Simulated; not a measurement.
Values are calculated unless marked as measured or tabulated.
Question: Np26+, configuration [Kr] 4d10 4f14 5s2 5p5. Level of theory: scalar-relativistic Kohn-Sham, PBEsol, spin-polarised, spherical densities, finite nucleus; open shells are filled with parallel spins first (spin-orbit coupling, left out, can overturn this in heavy ions); Fermi nuclear charge, rms radius 5.7436 fm (a radial shooting solver on a logarithmic mesh with Libxc functionals). Some entries of the table are withheld. Estimate them.

orbital  occ.  eigenvalue (hartree)  r(max) (bohr)
1s up       1             -4397.733       0.007975
1s down     1             -4397.720       0.007975
2s up       1             -846.0536        0.04753
2s down     1             -846.0467        0.04753
2p up       3             -705.1789        0.04071
2p down     3             -705.1690        0.04071
3s up       1             -232.5045         0.1345
3s down     1             -232.4965         0.1345
3p up       3             -193.4557         0.1375
3p down     3             -193.4470         0.1375
3d up       5             -160.0872         0.1123
3d down     5             -160.0788         0.1123
4s up       1             -77.11488         0.2986
4s down     1             -77.10178         0.2987
4p up       3             -64.26564         0.3192
4p down     3             -64.25151         0.3193
4d up       5             -51.53304         0.3214
4d down     5             -51.51700         0.3214
4f up       7             -38.15820         0.2769
4f down     7             -38.14099         0.2769
5s up       1                   (1)            (2)
5s down     1                   (3)            (4)
5p up       3             -29.45288         0.6577
5p down     2             -29.37291         0.6573

Answer: 
(1) 5s up eigenvalue (hartree): -33.95237
(2) 5s up r(max) (bohr): 0.6024
(3) 5s down eigenvalue (hartree): -33.87743
(4) 5s down r(max) (bohr): 0.6020

The run behind this needed 0.24 s (wall time) on one thread (processor not recorded).
